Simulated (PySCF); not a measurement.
This PySCF input asks for the NMR shieldings of `InChI=1S/C4H11As/c1-4(2)5-3/h4-5H,1-3H3`; the geometry comes from GFN2-xTB.

```python
import basis_set_exchange as bse
import numpy as np
from pyscf import gto, dft
from pyscf.prop import nmr

atoms = """
C     2.403309   -0.313736    0.194818
As    1.028390    0.920733    0.887905
C    -0.551794    0.069699   -0.006899
C    -0.960928   -1.188471    0.748191
C    -1.710544    1.056825   -0.077787
H     3.389328    0.143009    0.271256
H     2.214923   -0.573796   -0.845770
H     2.412479   -1.227057    0.789246
H     1.223180    1.926360   -0.222830
H    -0.262586   -0.209514   -1.027356
H    -1.813224   -1.673391    0.271489
H    -0.139023   -1.904862    0.781930
H    -1.239628   -0.937353    1.772545
H    -2.571385    0.610754   -0.576198
H    -1.416685    1.950426   -0.629819
H    -2.013412    1.359318    0.925350
"""
names = dict.fromkeys(["C", "As", "H"], "pcSseg-1")
basis = {el: gto.basis.parse(bse.get_basis(n, elements=[el], fmt="nwchem")) for el, n in names.items()}
mol = gto.M(atom=atoms, basis=basis, charge=0, verbose=0)
mf = dft.RKS(mol, xc="PBE0")
mf.grids.level = 2
mf.grids.alignment = dft.numint.BLKSIZE   # the property module wants whole blocks of grid points
mf.conv_tol = 1e-9
mf.kernel()

calc = nmr.RKS(mf)   # GIAO
C = mf.mo_coeff
Co = C[:, mf.mo_occ > 0]
resp = mf.gen_response(singlet=True, hermi=2)
def vind(x):   # induced exchange potential for any number of trial vectors
    d = np.einsum("pi,xij,qj->xpq", C, 2 * x.reshape(-1, C.shape[1], Co.shape[1]), Co, optimize=True)
    return np.einsum("xpq,pi,qj->xij", resp(d - d.transpose(0, 2, 1)), C, Co, optimize=True).ravel()
mo1, _ = nmr.rhf.solve_mo1(calc, with_cphf=vind)
sigma = calc.kernel(mo1)
for i, s in enumerate(sigma):   # ppm
    print("%2d %-2s %9.2f" % (i, mol.atom_pure_symbol(i), np.trace(s) / 3))
```

Task: What does it print?

Result: 
```
 0 C     180.35
 1 As   1510.31
 2 C     151.29
 3 C     163.94
 4 C     161.76
 5 H      30.72
 6 H      30.43
 7 H      30.70
 8 H      28.23
 9 H      29.67
10 H      30.42
11 H      30.32
12 H      30.76
13 H      30.34
14 H      30.28
15 H      30.61
```

These numbers come from an equivalent density-fitted implementation of the same equations, which agrees with the script to about 0.01 ppm for H and up to a few tenths of a ppm for heavy atoms, so last digits may differ.

Relativistic effects, spin–orbit coupling among them, are left out; they matter for As and for the light atoms bonded to it.

Size and cost of the density-fitted run: 164 basis functions, 23 s wall time on 1 thread of an Intel Xeon 6975P-C, shared host; peak memory 0.77 GiB.
